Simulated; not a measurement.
Reactions of C2H6BFS (`FCCBS`).

Gas-phase electronic energies from the program, PBE0-D4/def2-TZVP geometries. CBS: MP2 limit from def2 TZ/QZ plus the TZ coupled-cluster correction, frozen cores. This one scheme is used for every species. Functionals use def2-TZVPP. For Ga outer-core shells are correlated without core-valence functions, which leaves a few kJ/mol of doubt a bond. Scalar relativity is left out up to krypton. One conformer a species, not always the lowest.

| reaction | CCSD/CBS(def2) (kJ/mol) | ωB97M-V (kJ/mol) |
| --- | --- | --- |
| `FCCBS` + `CNCSC` → `CBCCF` + `CNCSS` | 57 | 53 |
| `FCCBS` + `CBCl` → `SBBCl` + `CCCF` | 66 | 71 |
| `FCCBS` + H₂O → `OBS` + `CCF` | -117 | -121 |
| `FCCBS` + `[CH3][GaH][NH2]` → `[CH3][GaH][NH]CF` + `CBS` | -1 | -5 |
| `FCCBS` + CH₄ → `CCCF` + `BS` | 46 | 49 |
| `FCCBS` + H–F → `FCCF` + `BS` | 90 | 82 |
| `FCCBS` + `BCl` → `SBBCl` + `CCF` | 10 | 13 |
| `FCCBS` + `FC[SiH2]F` → `FC[SiH2]BS` + `FCCF` | 237 | 232 |
| `FCCBS` + `OBO` → `OBOCF` + `CBS` | 20 | 17 |
| `FCCBS` + H₂S → `SBS` + `CCF` | -73 | -73 |

Question: Give the CCSD(T)/CBS values in the same order. (An estimate is asked.)

Answer: Computed: 58, 66, -115, -2, 47, 93, 10, 235, 21, -74 kJ/mol.

Largest T1 diagnostic: 0.015, for `BS`.

Wall-clock times of runs on species here (2 to 14 atoms): PBE0-D4/def2-TZVPP single point (24 runs), 0.15 to 5.5 s each; PBE0-D4/def2-TZVP vibrational analysis (17 runs), 0.8 s to 2.1 min each. They ran on 2 to 4 threads of various AMD EPYC, Arm Neoverse and Intel Xeon processors (where recorded). Some hosts were shared with other jobs. The program was a development build.
